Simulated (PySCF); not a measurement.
oxalic acid (C₂H₂O₄), SMILES OC(C(=O)O)=O.

Geometry optimised at ωB97X-D3(BJ)/def2-SVP. One conformer was computed; it need not be the lowest.

Two levels are set side by side: TDDFT-PBE/def2-SVPD (PySCF) and TDDFT-M06-2X/def2-SVPD (PySCF). Vertical, same geometry. The lowest singlet is HOMO→LUMO 100 % with PBE and HOMO→LUMO 95 % with the other functional; states are paired by order. Differences are taken from unrounded values.

```json
[
 {"quantity": "lowest singlet excitation (eV)", "TDDFT-M06-2X": "4.22", "TDDFT-PBE": "3.68", "TDDFT-PBE minus TDDFT-M06-2X": "-0.54"},
 {"quantity": "lowest triplet excitation (TDA) (eV)", "TDDFT-M06-2X": "3.85", "TDDFT-PBE": "3.21", "TDDFT-PBE minus TDDFT-M06-2X": "-0.64"},
 {"quantity": "first bright state (f over 0.05) (eV)", "TDDFT-M06-2X": "7.55", "TDDFT-PBE": "6.16", "TDDFT-PBE minus TDDFT-M06-2X": "-1.39"},
 {"quantity": "its oscillator strength", "TDDFT-M06-2X": "0.17", "TDDFT-PBE": "0.06", "TDDFT-PBE minus TDDFT-M06-2X": "-0.11"}
]
```

Functionals without exact exchange tend to place singlet excitations lower, as here. Differences between two approximate levels are no errors against the true value.

Rough cost on one machine, each run with all the roots and properties that it gave: TDDFT-M06-2X against TDDFT-PBE about 20 times.
